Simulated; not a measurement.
All-electron atom: V in [Ne] 3s2 3p5.75 3d3.25 4s2 (fractional occupations, a model configuration).

Method: scalar-relativistic Kohn-Sham, PBEsol, spin-polarised, spherical densities, finite nucleus; open shells are filled with parallel spins first; Fermi nuclear charge, rms radius 3.6002 fm; computed with a radial shooting solver on a logarithmic mesh with Libxc functionals.

Energy parts (eV):
| part | energy |
|---|---|
| total | -25788.788 |
| kinetic | 26024.496 |
| electron-nucleus | -61411.592 |
| Hartree | 10799.657 |
| exchange-correlation | -1201.349 |

Orbitals (lengths in bohr, moments of r in powers of bohr):
| orbital | occ. | eigenvalue (eV) | <r> |
|---|---|---|---|
| 1s up | 1 | -5359.015 | 0.06649 |
| 1s down | 1 | -5358.924 | 0.06649 |
| 2s up | 1 | -602.4097 | 0.3087 |
| 2s down | 1 | -601.2299 | 0.3083 |
| 2p up | 3 | -503.2768 | 0.2744 |
| 2p down | 3 | -502.3157 | 0.2739 |
| 3s up | 1 | -71.4650 | 0.9483 |
| 3s down | 1 | -68.0635 | 0.9503 |
| 3p up | 3 | -45.3570 | 1.015 |
| 3p down | 2.75 | -42.0115 | 1.020 |
| 3d up | 3.25 | -6.3963 | 1.394 |
| 3d down | 0 | -3.5228 | 1.563 |
| 4s up | 1 | -5.0458 | 3.248 |
| 4s down | 1 | -4.2600 | 3.488 |
| 4p up | 0 | -1.5616 | 4.498 |
| 4p down | 0 | -1.2630 | 4.941 |

The highest occupied level is 4s down at -4.260 eV. The density falls to 0.001 e/bohr^3 at r = 4.73 bohr. Spin moment in Bohr magnetons: 3.5. Summed over all electrons, <r^2> = 44.58 bohr^2, which gives a Langevin (diamagnetic) susceptibility term of -35.3 x 10^-6 cm^3/mol. The spin density at the nucleus is 0.151 e/bohr^3 (1s -0.101, 2s -1.078, 3s 0.404, 4s 0.926). The electron density at the nucleus is 9925 e/bohr^3 (large components only).

Run time: the run behind this took 0.21 s on one thread (processor not recorded).
